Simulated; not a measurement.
`Fc1cc(-c2sc(C(F)(F)F)cc2F)sc1-c1cc(F)c(-c2cc(F)c(C(F)(F)F)s2)s1`. Charge 0, multiplicity 3. Geometry PBE-D4/def2-SVP, that of the neutral singlet; atoms count from 1.

Cartesian coordinates in Å:
```
F 1.049 3.272 1.747
C 0.671 2.002 1.943
C 0.563 1.438 3.231
C 0.156 0.105 3.187
C -0.061 -0.795 4.289
S 0.160 -0.290 5.949
C -0.288 -1.861 6.547
C -0.246 -2.154 8.017
F 1.022 -2.326 8.464
F -0.782 -1.141 8.738
F -0.931 -3.284 8.294
C -0.599 -2.747 5.532
C -0.467 -2.131 4.264
F -0.718 -2.771 3.114
S -0.087 -0.425 1.530
C 0.359 1.141 0.885
C 0.383 1.420 -0.524
C 0.711 2.617 -1.164
C 0.624 2.501 -2.567
F 0.893 3.528 -3.385
C 0.235 1.248 -3.049
C 0.057 0.832 -4.416
C 0.304 1.563 -5.579
C 0.001 0.814 -6.741
F 0.171 1.304 -7.971
C -0.480 -0.464 -6.498
C -0.832 -1.520 -7.495
F 0.266 -2.078 -8.063
F -1.530 -2.522 -6.903
F -1.583 -1.021 -8.502
S -0.558 -0.766 -4.789
S -0.023 0.174 -1.690
H 0.778 1.995 4.153
H -0.909 -3.787 5.687
H 1.001 3.536 -0.643
H 0.688 2.589 -5.595
```

Single mean-field runs in def2-TZVP are fitted with def2-universal-jkfit. At PBE0-D4/def2-TZVP a singlet of charge 0 lies 1.75 eV below the triplet at the same geometry.

Q: Estimate the Mulliken populations of the heavy atoms from the PBE0/def2-TZVP orbitals of the program.

A: 
| atom | charge (e) | spin (α − β) |
| --- | --- | --- |
| F1 | -0.18 | 0.02 |
| C2 | 0.29 | 0.20 |
| C3 | -0.26 | -0.06 |
| C4 | 0.17 | 0.36 |
| C5 | -0.12 | -0.10 |
| S6 | 0.04 | 0.03 |
| C7 | -0.05 | 0.22 |
| C8 | 0.42 | -0.01 |
| F9 | -0.15 | 0.01 |
| F10 | -0.16 | 0.00 |
| F11 | -0.15 | 0.00 |
| C12 | -0.20 | -0.10 |
| C13 | 0.24 | 0.21 |
| F14 | -0.18 | 0.01 |
| S15 | 0.00 | 0.05 |
| C16 | -0.04 | 0.15 |
| C17 | 0.13 | 0.16 |
| C18 | -0.34 | 0.20 |
| C19 | 0.32 | -0.02 |
| F20 | -0.18 | 0.00 |
| C21 | 0.04 | 0.34 |
| C22 | 0.04 | -0.09 |
| C23 | -0.34 | 0.20 |
| C24 | 0.29 | -0.08 |
| F25 | -0.16 | 0.00 |
| C26 | -0.12 | 0.21 |
| C27 | 0.42 | -0.01 |
| F28 | -0.15 | 0.01 |
| F29 | -0.16 | 0.00 |
| F30 | -0.15 | 0.00 |
| S31 | 0.06 | 0.05 |
| S32 | -0.01 | 0.05 |
Mulliken values depend strongly on the basis.

Q: Where does the spin sit?

A: Summed by element: F 0.05, C 1.79, S 0.18, H -0.02, of 2 unpaired in all. Largest on single atoms: C4 0.36, C21 0.34, C7 0.22.

Q: And the Mayer bond orders between heavy atoms (over 0.3)?

A: F1–C2 1.05 (1.34 Å); C2–C3 1.54 (1.41 Å); C2–C16 1.16 (1.40 Å); C3–C4 1.20 (1.39 Å); C4–C5 1.10 (1.44 Å); C4–S15 1.19 (1.76 Å); C5–S6 1.23 (1.75 Å); C5–C13 1.29 (1.40 Å); S6–C7 1.24 (1.74 Å); C7–C8 1.02 (1.50 Å); C7–C12 1.47 (1.38 Å); C8–F9 1.16 (1.36 Å); C8–F10 1.15 (1.35 Å); C8–F11 1.15 (1.35 Å); C12–C13 1.36 (1.42 Å); C13–F14 1.06 (1.34 Å); S15–C16 1.18 (1.75 Å); C16–C17 1.23 (1.44 Å); C17–C18 1.20 (1.40 Å); C17–S32 1.18 (1.75 Å); C18–C19 1.49 (1.41 Å); C19–F20 1.05 (1.34 Å); C19–C21 1.22 (1.40 Å); C21–C22 1.07 (1.44 Å); C21–S32 1.19 (1.75 Å); C22–C23 1.36 (1.40 Å); C22–S31 1.26 (1.75 Å); C23–C24 1.34 (1.42 Å); C24–F25 1.14 (1.33 Å); C24–C26 1.43 (1.39 Å); C26–C27 1.01 (1.49 Å); C26–S31 1.20 (1.74 Å); C27–F28 1.16 (1.36 Å); C27–F29 1.14 (1.36 Å); C27–F30 1.16 (1.35 Å).
